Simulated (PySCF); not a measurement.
Computed with PBE-D3(BJ)/def2-TZVP // CAM-B3LYP-D3(BJ)/def2-TZVP run with PySCF.

```python
import json, numpy as np
from pyscf import gto, dft
from fastk import lowrank_exchange
atoms = """
C     -1.670110    -0.280599    -0.163786
Al     0.235385     0.043992    -0.154768
S      1.606576    -1.612155    -0.531756
S      0.990140     2.056929     0.220211
H     -2.020879    -0.494133    -1.175851
H     -2.231205     0.577673     0.207101
H     -1.927084    -1.144494     0.451865
H      2.727659    -0.884880    -0.438390
H      2.287496     1.741843     0.110003
"""
def scf(charge, spin, dm0=None):
    mol = gto.M(atom=atoms, basis='def2-tzvp', ecp={}, charge=charge, spin=spin, verbose=4, max_memory=5040)
    mf = dft.KS(mol, xc='pbe').density_fit(auxbasis="def2-universal-jkfit")
    mf.disp = 'd3bj'
    mf.grids.level = 3
    mf.conv_tol = 1e-8
    mf.max_cycle = 60
    mf.kernel(dm0)
    if not mf.converged:
        mf = mf.newton().run(mf.mo_coeff, mf.mo_occ).undo_soscf()
    return mf
mf = scf(0, 0)
lowrank_exchange(mf)  # same exchange matrices as the stock routine, built faster for response steps
e, occ = np.ravel(mf.mo_energy), np.ravel(mf.mo_occ)
ev = 27.211386245988
occupied, empty = np.sort(e[occ > 0]) * ev, np.sort(e[occ == 0]) * ev
print("highest occupied levels (eV):", np.round(occupied[-6:], 3))
print("lowest empty levels (eV):", np.round(empty[:6], 3))
res = dict(converged=bool(mf.converged), energy=mf.e_tot, dispersion=float(mf.get_dispersion()) if mf.do_disp() else 0.0, nlc=bool(mf.do_nlc()), nao=mf.mol.nao, cycles=mf.cycles,
           occupied=occupied[-8:].tolist(), empty=empty[:8].tolist(), dipole=mf.dip_moment().tolist(), s2=float(mf.spin_square()[0]),
           mulliken=mf.mulliken_pop(verbose=3)[1].tolist(), meta_lowdin=mf.mulliken_meta(verbose=3)[1].tolist())
mf.grids = dft.gen_grid.Grids(mf.mol).set(level=1).build()  # coarser grid for the response steps
for singlet, n in ((True, 6), (False, 3)):
    td = mf.TDA(); td.singlet = singlet; td.nstates = n; td.conv_tol = 1e-4; td.kernel(); td.analyze(verbose=3)
    res["singlets" if singlet else "triplets"] = dict(e=(td.e * ev).tolist(), converged=np.ravel(td.converged).tolist(), f=td.oscillator_strength().tolist() if singlet else None)
dm = mf.make_rdm1()
res["vertical"] = []
for charge, spin in [(1, 1)]:
    ion = scf(charge, spin, np.array([dm / 2, dm / 2]) if dm.ndim == 2 else dm.sum(0))
    res["vertical"].append(dict(charge=charge, spin=spin, energy=ion.e_tot, converged=bool(ion.converged), s2=float(ion.spin_square()[0]), homo=float(np.ravel(ion.mo_energy)[np.ravel(ion.mo_occ) > 0].max() * ev)))
json.dump(res, open("result.json", "w"))
```

Output (fastk is a local helper that only speeds up exchange builds; the second block of atomic charges is the meta-Löwdin one):

```
nuclear repulsion = 241.858040794137
number of shells = 70
number of NR pGTOs = 275
number of NR cGTOs = 172
basis = def2-tzvp
ecp = {}

******** <class 'pyscf.df.df_jk.DFRKS'> ********
method = DFRKS
initial guess = minao
damping factor = 0
level_shift factor = 0
DIIS = <class 'pyscf.scf.diis.CDIIS'>
diis_start_cycle = 1
diis_space = 8
diis_damp = 0
SCF conv_tol = 1e-08
SCF conv_tol_grad = None
SCF max_cycles = 60
direct_scf = False
XC library pyscf.dft.libxc version 7.1.2
    S. Lehtola, C. Steigemann, M. J. T. Oliveira, and M. A. L. Marques,  SoftwareX 7, 1–5 (2018)
XC functionals = pbe
    J. P. Perdew, K. Burke, and M. Ernzerhof,  Phys. Rev. Lett. 77, 3865 (1996)
    J. P. Perdew, K. Burke, and M. Ernzerhof,  Phys. Rev. Lett. 78, 1396 (1997)
    J. P. Perdew, K. Burke, and M. Ernzerhof,  Phys. Rev. Lett. 77, 3865 (1996)
    J. P. Perdew, K. Burke, and M. Ernzerhof,  Phys. Rev. Lett. 78, 1396 (1997)
radial grids:
    Treutler-Ahlrichs [JCP 102, 346 (1995); DOI:10.1063/1.469408] (M4) radial grids

becke partition: Becke, JCP 88, 2547 (1988); DOI:10.1063/1.454033
grids dens level: 3
symmetrized grids: False
small_rho_cutoff = 0
Initial guess from minao.
tot grids = 120104
Calc dispersion correction with DFTD3.
Parameters: xc=pbe, version=d3bj, atm=False
init E= -1079.58250801285
  HOMO = -0.291663565216596  LUMO = -0.0739327951724837  gap/eV = 5.92476
cycle= 1 E= -1079.44532475403  delta_E= 0.137  |g|= 0.599  |ddm|= 2.36
  HOMO = -0.182140194353153  LUMO = -0.0267276789156421  gap/eV = 4.22899
cycle= 2 E= -1079.30426120609  delta_E= 0.141  |g|= 0.917  |ddm|= 1.34
  HOMO = -0.222862197910122  LUMO = -0.0427731305315733  gap/eV = 4.90047
cycle= 3 E= -1079.5425034837  delta_E= -0.238  |g|= 0.0908  |ddm|= 0.858
  HOMO = -0.23667261856692  LUMO = -0.0487583441382798  gap/eV = 5.11341
cycle= 4 E= -1079.54464391529  delta_E= -0.00214  |g|= 0.0426  |ddm|= 0.124
  HOMO = -0.232297545271336  LUMO = -0.0470236786514638  gap/eV = 5.04156
cycle= 5 E= -1079.54510181054  delta_E= -0.000458  |g|= 0.00447  |ddm|= 0.0384
  HOMO = -0.232506814913551  LUMO = -0.0468554166357066  gap/eV = 5.05183
cycle= 6 E= -1079.54510173483  delta_E= 7.57e-08  |g|= 0.00361  |ddm|= 0.00635
  HOMO = -0.232412352180991  LUMO = -0.0470369557562982  gap/eV = 5.04432
cycle= 7 E= -1079.54510609685  delta_E= -4.36e-06  |g|= 0.00032  |ddm|= 0.00347
  HOMO = -0.232397129389067  LUMO = -0.0470158448630996  gap/eV = 5.04448
cycle= 8 E= -1079.54510611265  delta_E= -1.58e-08  |g|= 0.000113  |ddm|= 0.000326
  HOMO = -0.232408263081847  LUMO = -0.0470250013669008  gap/eV = 5.04454
cycle= 9 E= -1079.54510611536  delta_E= -2.71e-09  |g|= 5.08e-05  |ddm|= 0.000146
  HOMO = -0.23240676629787  LUMO = -0.0470202104752478  gap/eV = 5.04463
Extra cycle  E= -1079.54510611403  delta_E= 1.33e-09  |g|= 7.98e-05  |ddm|= 0.00012
converged SCF energy = -1079.54510611403
highest occupied levels (eV): [-9.648 -9.106 -7.29  -7.264 -6.814 -6.324]
lowest empty levels (eV): [-1.279 -0.934 -0.922 -0.066  0.487  1.881]
Calc dispersion correction with DFTD3.
Parameters: xc=pbe, version=d3bj, atm=False
Dipole moment(X, Y, Z, Debye): -0.03288,  0.00024, -0.01181
 ** Mulliken atomic charges  **
charge of    0C =     -0.57027
charge of    1Al =      0.43943
charge of    2S =     -0.30669
charge of    3S =     -0.30230
charge of    4H =      0.14430
charge of    5H =      0.14712
charge of    6H =      0.14539
charge of    7H =      0.15172
charge of    8H =      0.15131
 ** Mulliken atomic charges  **
charge of    0C =     -0.65911
charge of    1Al =      0.66408
charge of    2S =     -0.33077
charge of    3S =     -0.32886
charge of    4H =      0.14292
charge of    5H =      0.14020
charge of    6H =      0.14196
charge of    7H =      0.11481
charge of    8H =      0.11478
tot grids = 36528

******** <class 'pyscf.tdscf.rks.TDA'> for <class 'pyscf.df.df_jk.DFRKS'> ********
nstates = 6 singlet
deg_eia_thresh = 1.000e-03
wfnsym = None
conv_tol = 0.0001
eigh lindep = 1e-12
eigh level_shift = 0
eigh max_cycle = 100

Excitation energies (eV)
[5.44081184 5.48411367 5.5094943  5.93818558 5.96853194 6.05657873]

** Singlet excitation energies and oscillator strengths **
Excited State   1:      5.44081 eV    227.88 nm  f=0.0054
Excited State   2:      5.48411 eV    226.08 nm  f=0.0100
Excited State   3:      5.50949 eV    225.04 nm  f=0.0352
Excited State   4:      5.93819 eV    208.79 nm  f=0.0054
Excited State   5:      5.96853 eV    207.73 nm  f=0.0242
Excited State   6:      6.05658 eV    204.71 nm  f=0.0593

******** <class 'pyscf.tdscf.rks.TDA'> for <class 'pyscf.df.df_jk.DFRKS'> ********
nstates = 3 triplet
deg_eia_thresh = 1.000e-03
wfnsym = None
conv_tol = 0.0001
eigh lindep = 1e-12
eigh level_shift = 0
eigh max_cycle = 100

Excitation energies (eV)
[4.78365747 5.12032766 5.18269388]

** Triplet excitation energies and oscillator strengths **
Excited State   1:      4.78366 eV    259.18 nm  f=0.0000
Excited State   2:      5.12033 eV    242.14 nm  f=0.0000
Excited State   3:      5.18269 eV    239.23 nm  f=0.0000

nuclear repulsion = 241.858040794137
number of shells = 70
number of NR pGTOs = 275
number of NR cGTOs = 172
basis = def2-tzvp
ecp = {}

******** <class 'pyscf.df.df_jk.DFUKS'> ********
method = DFUKS
initial guess = minao
damping factor = 0
level_shift factor = 0
DIIS = <class 'pyscf.scf.diis.CDIIS'>
diis_start_cycle = 1
diis_space = 8
diis_damp = 0
SCF conv_tol = 1e-08
SCF conv_tol_grad = None
SCF max_cycles = 60
direct_scf = False
number electrons alpha = 28  beta = 27
XC library pyscf.dft.libxc version 7.1.2
    S. Lehtola, C. Steigemann, M. J. T. Oliveira, and M. A. L. Marques,  SoftwareX 7, 1–5 (2018)
XC functionals = pbe
    J. P. Perdew, K. Burke, and M. Ernzerhof,  Phys. Rev. Lett. 77, 3865 (1996)
    J. P. Perdew, K. Burke, and M. Ernzerhof,  Phys. Rev. Lett. 78, 1396 (1997)
    J. P. Perdew, K. Burke, and M. Ernzerhof,  Phys. Rev. Lett. 77, 3865 (1996)
    J. P. Perdew, K. Burke, and M. Ernzerhof,  Phys. Rev. Lett. 78, 1396 (1997)
radial grids:
    Treutler-Ahlrichs [JCP 102, 346 (1995); DOI:10.1063/1.469408] (M4) radial grids

becke partition: Becke, JCP 88, 2547 (1988); DOI:10.1063/1.454033
grids dens level: 3
symmetrized grids: False
small_rho_cutoff = 0
tot grids = 120104
Calc dispersion correction with DFTD3.
Parameters: xc=pbe, version=d3bj, atm=False
init E= -1079.54510611403
  alpha nocc = 28  HOMO = -0.232409358455045  LUMO = -0.0470291594810056
  beta  nocc = 27  HOMO = -0.25042426561264  LUMO = -0.232409358455046

WARN: HOMO -0.232409358455045 >= LUMO -0.232409358455046

cycle= 1 E= -1079.17935222708  delta_E= 0.366  |g|= 0.187  |ddm|= 0.515
  alpha nocc = 28  HOMO = -0.44995695979615  LUMO = -0.270323286632017
  beta  nocc = 27  HOMO = -0.498553755229139  LUMO = -0.449042285884495

WARN: HOMO -0.44995695979615 >= LUMO -0.449042285884495

cycle= 2 E= -1078.97039525556  delta_E= 0.209  |g|= 0.504  |ddm|= 0.884
  alpha nocc = 28  HOMO = -0.473864209291468  LUMO = -0.254809583572944
  beta  nocc = 27  HOMO = -0.468058764100034  LUMO = -0.450184320603129
  HOMO = -0.4680587641  LUMO = -0.450184320603  gap/eV = 0.48639
cycle= 3 E= -1079.18449570001  delta_E= -0.214  |g|= 0.196  |ddm|= 0.779
  alpha nocc = 28  HOMO = -0.463334154689026  LUMO = -0.240439335540789
  beta  nocc = 27  HOMO = -0.457295791243187  LUMO = -0.438238873381811
  HOMO = -0.457295791243  LUMO = -0.438238873382  gap/eV = 0.51857
cycle= 4 E= -1079.18411941294  delta_E= 0.000376  |g|= 0.152  |ddm|= 0.272
  alpha nocc = 28  HOMO = -0.462382084641345  LUMO = -0.238967297193039
  beta  nocc = 27  HOMO = -0.454052703752165  LUMO = -0.437033480784333
  HOMO = -0.454052703752  LUMO = -0.437033480784  gap/eV = 0.46312
cycle= 5 E= -1079.18057595136  delta_E= 0.00354  |g|= 0.16  |ddm|= 0.401
  alpha nocc = 28  HOMO = -0.44957641326398  LUMO = -0.235488342793479
  beta  nocc = 27  HOMO = -0.443909160857836  LUMO = -0.438289937823385
  HOMO = -0.443909160858  LUMO = -0.438289937823  gap/eV = 0.15291
cycle= 6 E= -1079.20825643743  delta_E= -0.0277  |g|= 0.0207  |ddm|= 0.234
  alpha nocc = 28  HOMO = -0.44422883661786  LUMO = -0.23541443715926
  beta  nocc = 27  HOMO = -0.442150188711989  LUMO = -0.440335775190549
  HOMO = -0.442150188712  LUMO = -0.440335775191  gap/eV = 0.04937
cycle= 7 E= -1079.20854905245  delta_E= -0.000293  |g|= 0.00988  |ddm|= 0.0317
  alpha nocc = 28  HOMO = -0.443934967213337  LUMO = -0.23633601938842
  beta  nocc = 27  HOMO = -0.442511186244943  LUMO = -0.440674221697902
  HOMO = -0.442511186245  LUMO = -0.440674221698  gap/eV = 0.04999
cycle= 8 E= -1079.20860793078  delta_E= -5.89e-05  |g|= 0.00377  |ddm|= 0.0106
  alpha nocc = 28  HOMO = -0.443759321373133  LUMO = -0.236170643263419
  beta  nocc = 27  HOMO = -0.442601146877364  LUMO = -0.440651173809564
  HOMO = -0.442601146877  LUMO = -0.44065117381  gap/eV = 0.05306
cycle= 9 E= -1079.20861741621  delta_E= -9.49e-06  |g|= 0.00176  |ddm|= 0.0056
  alpha nocc = 28  HOMO = -0.443512000574124  LUMO = -0.236195645877715
  beta  nocc = 27  HOMO = -0.442514541649369  LUMO = -0.440674736144928
  HOMO = -0.442514541649  LUMO = -0.440674736145  gap/eV = 0.05006
cycle= 10 E= -1079.20862029033  delta_E= -2.87e-06  |g|= 0.00093  |ddm|= 0.00965
  alpha nocc = 28  HOMO = -0.443585606995416  LUMO = -0.236171017493467
  beta  nocc = 27  HOMO = -0.442569861755957  LUMO = -0.44063583935057
  HOMO = -0.442569861756  LUMO = -0.440635839351  gap/eV = 0.05263
cycle= 11 E= -1079.20862087383  delta_E= -5.84e-07  |g|= 0.000493  |ddm|= 0.00102
  alpha nocc = 28  HOMO = -0.44375310638921  LUMO = -0.23618780382684
  beta  nocc = 27  HOMO = -0.442688964278687  LUMO = -0.440615419061549
  HOMO = -0.442688964279  LUMO = -0.440615419062  gap/eV = 0.05642
cycle= 12 E= -1079.20862118024  delta_E= -3.06e-07  |g|= 0.000165  |ddm|= 0.00352
  alpha nocc = 28  HOMO = -0.443777298551691  LUMO = -0.236185588427949
  beta  nocc = 27  HOMO = -0.442699941608562  LUMO = -0.440597491295995
  HOMO = -0.442699941609  LUMO = -0.440597491296  gap/eV = 0.05721
cycle= 13 E= -1079.20862120586  delta_E= -2.56e-08  |g|= 8.71e-05  |ddm|= 0.00132
  alpha nocc = 28  HOMO = -0.443797770720931  LUMO = -0.23618648807276
  beta  nocc = 27  HOMO = -0.442709639182263  LUMO = -0.44059461897959
  HOMO = -0.442709639182  LUMO = -0.44059461898  gap/eV = 0.05755
cycle= 14 E= -1079.2086211967  delta_E= 9.16e-09  |g|= 0.000121  |ddm|= 0.00026
  alpha nocc = 28  HOMO = -0.443809804408367  LUMO = -0.236186293688833
  beta  nocc = 27  HOMO = -0.442717654964985  LUMO = -0.440589231589678
  HOMO = -0.442717654965  LUMO = -0.44058923159  gap/eV = 0.05792
cycle= 15 E= -1079.20862121148  delta_E= -1.48e-08  |g|= 2.34e-05  |ddm|= 0.000232
  alpha nocc = 28  HOMO = -0.443805457274664  LUMO = -0.236186590636999
  beta  nocc = 27  HOMO = -0.442714428682207  LUMO = -0.440590902839325
  HOMO = -0.442714428682  LUMO = -0.440590902839  gap/eV = 0.05778
cycle= 16 E= -1079.20862121198  delta_E= -5.01e-10  |g|= 7.91e-06  |ddm|= 3.8e-05
  alpha nocc = 28  HOMO = -0.4438095702623  LUMO = -0.236187243064002
  beta  nocc = 27  HOMO = -0.442717585619861  LUMO = -0.440589403617685
  HOMO = -0.44271758562  LUMO = -0.440589403618  gap/eV = 0.05791
Extra cycle  E= -1079.20862121139  delta_E= 5.9e-10  |g|= 2.66e-05  |ddm|= 0.00012
converged SCF energy = -1079.20862121139  <S^2> = 0.75473319  2S+1 = 2.0047276
```

Cost: roughly 2.4 core-minutes.
